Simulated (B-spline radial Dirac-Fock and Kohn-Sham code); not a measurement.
Bh: eigenvalues, ΔSCF and the reference

System: the Bh atom, [Rn] 5f14 6d4 7s2 7p1 (an excited configuration).

The density-functional columns are spherical, spin-unpolarised Dirac-Kohn-Sham results without Breit or QED terms: −ε is minus the orbital energy of the initial state and ΔSCF the difference of two total energies. The reference in the last column comes from ΔSCF Dirac-Fock with Breit, self-energy and vacuum polarisation, finite nucleus, configuration average. All numbers are from a radial B-spline solver, in eV; a selection of levels is shown. The Kohn-Sham columns are given as differences from the reference. For the 1s level of heavy atoms much of the gap between ΔSCF and the reference is the Breit and QED part, -1273.0 eV here; for other levels the error of the functional can be larger.

| level | LDA −ε − DF | LDA ΔSCF − DF | Dirac-Fock |
| --- | --- | --- | --- |
| K (1s) | +284.9 | +1296.3 | 168845.8 |
| L1 (2s) | -173.5 | +24.4 | 33787.8 |
| L2 (2p1/2) | -58.7 | +210.2 | 32742.5 |
| L3 (2p3/2) | -157.5 | +24.1 | 24460.0 |
| M1 (3s) | -133.9 | -76.1 | 9017.8 |
| M2 (3p1/2) | -99.0 | -34.9 | 8533.8 |
| M3 (3p3/2) | -108.3 | -58.3 | 6538.3 |
| M4 (3d3/2) | -81.4 | -19.7 | 5803.2 |
| M5 (3d5/2) | -86.8 | -29.2 | 5446.4 |
| N1 (4s) | -81.9 | -58.3 | 2547.4 |
| N2 (4p1/2) | -67.9 | -43.7 | 2317.4 |
| N3 (4p3/2) | -66.5 | -46.2 | 1755.4 |
| N4 (4d3/2) | -49.9 | -29.0 | 1399.6 |
| N5 (4d5/2) | -49.6 | -29.6 | 1304.5 |
| N6 (4f5/2) | -27.3 | -5.4 | 835.4 |
| N7 (4f7/2) | -27.9 | -6.5 | 808.7 |
| O1 (5s) | -34.5 | -23.2 | 641.6 |
| O2 (5p1/2) | -27.9 | -16.8 | 541.1 |
| O3 (5p3/2) | -31.1 | -21.3 | 389.3 |
| O4 (5d3/2) | -20.8 | -11.4 | 241.8 |
| O5 (5d5/2) | -20.8 | -11.7 | 219.4 |
| O6 (5f5/2) | -6.1 | +1.7 | 47.52 |
| O7 (5f7/2) | -6.2 | +1.5 | 43.53 |
| P1 (6s) | -11.6 | -5.0 | 111.9 |
| P2 (6p1/2) | -7.1 | -0.9 | 76.45 |
| P3 (6p3/2) | -6.2 | -0.8 | 47.58 |
| P4,5 (6d) | -2.8 | +1.5 | 9.98 |
| Q1 (7s) | -1.5 | +2.0 | 10.81 |
| Q2,3 (7p) | -1.8 | +0.6 | 4.39 |

Values without a named source are computed, but for edge energies of neutral atoms, which are taken from tables.
